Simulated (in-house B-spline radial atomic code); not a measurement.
Successive ionisation energies of einsteinium; each step leads to the configuration of the next row (after the last: bare). Dirac energy differences include first-order Breit, QED and recoil terms. NIST's values go from ground level to ground level; the uncertainty of those that are theory runs from under 0.1 % in few-electron ions to several per cent in heavy many-electron ones. Computed with a radial B-spline atomic code at the basis-set limit: Dirac-Hartree-Fock, jj configuration that fills j = l - 1/2 first, finite nuclei.

A number in brackets counts the electrons of a j subshell.

```csv
ion,configuration,ionisation energy (eV),tabulated value (eV),tabulated kind,computed minus tabulated (eV),highest orbital,largest mean radius (bohr)
Es75+,[Ar] 3d3/2(4) 3d5/2(2),9714.6,9720,tabulated theory,-5,3d5/2,0.13619
Es76+,[Ar] 3d3/2(4) 3d5/2(1),9907.4,9910,tabulated theory,-3,3d5/2,0.13564
Es77+,[Ar] 3d3/2(4),10397.0,10400,tabulated theory,-3,3d3/2,0.13509
Es78+,[Ar] 3d3/2(3),10600.3,10590,tabulated theory,10,3d3/2,0.13448
Es79+,[Ar] 3d3/2(2),10805.3,10810,tabulated theory,-5,3d3/2,0.13388
Es80+,[Ar] 3d3/2(1),11012.0,11010,tabulated theory,2,3d3/2,0.13328
Es81+,[Ne] 3s2 3p6,11571.4,11570,tabulated theory,1,3p3/2,0.13268
Es82+,[Ne] 3s2 3p1/2(2) 3p3/2(3),11748.7,11740,tabulated theory,9,3p3/2,0.13216
Es83+,[Ne] 3s2 3p1/2(2) 3p3/2(2),11927.0,11930,tabulated theory,-3,3p3/2,0.13168
Es84+,[Ne] 3s2 3p1/2(2) 3p3/2(1),12106.3,12110,tabulated theory,-4,3p3/2,0.1312
Es85+,[Ne] 3s2 3p1/2(2),13811.2,13810,tabulated theory,1,3p1/2,0.12336
Es86+,[Ne] 3s2 3p1/2(1),14026.4,14030,tabulated theory,-4,3p1/2,0.12299
Es87+,[Ne] 3s2,14457.3,14460,tabulated theory,-3,3s1/2,0.12262
Es88+,[Ne] 3s1,14657.3,14700,tabulated theory,-43,3s1/2,0.12222
Es89+,[He] 2s2 2p6,29679.9,29700,tabulated theory,-20,2p3/2,0.050461
Es90+,[He] 2s2 2p1/2(2) 2p3/2(3),30159.2,30100,tabulated theory,59,2p3/2,0.050226
Es91+,[He] 2s2 2p1/2(2) 2p3/2(2),30642.1,30700,tabulated theory,-58,2p3/2,0.049993
Es92+,[He] 2s2 2p1/2(2) 2p3/2(1),31128.5,31100,tabulated theory,29,2p3/2,0.049762
Es93+,[He] 2s2 2p1/2(2),37437.3,37400,tabulated theory,37,2p1/2,0.049025
Es94+,[He] 2s2 2p1/2(1),38100.7,38100,tabulated theory,1,2p1/2,0.048823
Es95+,[He] 2s2,38929.1,38900,tabulated theory,29,2s1/2,0.048621
Es96+,[He] 2s1,39450.5,39451.4,tabulated theory,-1,2s1/2,0.048444
Es97+,1s2,154333.8,154344,tabulated theory,-10,1s1/2,0.012138
Es98+,1s1,156925.0,156927,tabulated theory,-2,1s1/2,0.012075
```

Q: Where is the largest jump?

A: From Es96+ to Es97+, by a factor of 3.91 (39451 to 154330 eV); the highest orbital goes from 2s1/2 to 1s1/2.

Run times: 24 timed runs behind this needed 0.09 to 0.42 s of wall time each (median 0.18 s), on one thread (processor not recorded).
